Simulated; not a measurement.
Program: an electronic-structure code.

Input:

```yaml
crystal:
  periodic: [false, false, false]
  atoms:
    - { symbol: O, position_ang: [-1.358107, 1.59346, 1.256229] }
    - { symbol: Al, position_ang: [0.10284, 1.457767, 0.366637] }
    - { symbol: Al, position_ang: [0.483677, -0.877212, -0.637878] }
    - { symbol: S, position_ang: [-0.548907, -2.684482, 0.057154] }
    - { symbol: Cl, position_ang: [1.871015, -1.188351, -2.219606] }
    - { symbol: H, position_ang: [-1.602448, 2.428682, 1.675577] }
    - { symbol: H, position_ang: [1.059512, 2.732018, 0.243022] }
    - { symbol: H, position_ang: [0.084518, -3.518981, -0.796836] }
basis:
  gaussian: { orbitals: "6-31G*" }
hamiltonian:
  xc: r2scan
  dispersion: d4
neb:
  order_check: false
  images: 4
  f_tol: 0.05
  max_iterations: 8
  climbing: false
  final_atoms:
    - { symbol: O, position: [-0.14634551, 2.51390624, 0.22941754] }
    - { symbol: Al, position: [-0.38289102, 0.87640962, 0.67792749] }
    - { symbol: Al, position: [0.52526112, -0.87587463, -0.9744101] }
    - { symbol: S, position: [0.43349557, -3.03936532, -0.60255218] }
    - { symbol: Cl, position: [1.43289966, -0.40384613, -2.82513576] }
    - { symbol: H, position: [-0.45747482, 3.23408782, 0.79237942] }
    - { symbol: H, position: [-1.13253425, 0.54131728, 2.05260261] }
    - { symbol: H, position: [-0.18031073, -2.90373387, 0.59406998] }
  initial_path: idpp
```

Command:

```bash
$ dft run input.yaml --threads 2 --pin off --max-ram 3072MiB --backend cpu --events-out ev --progress --plain --runs-dir out
```

Does this input run?

The program refused the input.

```
Error: 8 input errors — fix all and re-run
  1. invalid value for `neb.final_atoms`: atom 0 takes position alone, and under basis.gaussian position_ang alone
  2. invalid value for `neb.final_atoms`: atom 1 takes position alone, and under basis.gaussian position_ang alone
  3. invalid value for `neb.final_atoms`: atom 2 takes position alone, and under basis.gaussian position_ang alone
  4. invalid value for `neb.final_atoms`: atom 3 takes position alone, and under basis.gaussian position_ang alone
  5. invalid value for `neb.final_atoms`: atom 4 takes position alone, and under basis.gaussian position_ang alone
  6. invalid value for `neb.final_atoms`: atom 5 takes position alone, and under basis.gaussian position_ang alone
  7. invalid value for `neb.final_atoms`: atom 6 takes position alone, and under basis.gaussian position_ang alone
  8. invalid value for `neb.final_atoms`: atom 7 takes position alone, and under basis.gaussian position_ang alone
```

Cost: the r2SCAN-D4/6-31G* path search behind this (8 atoms in its input) lasted 0.03 s of wall time on 2 threads of Arm Neoverse V1. The host was shared, and the program was a development build.
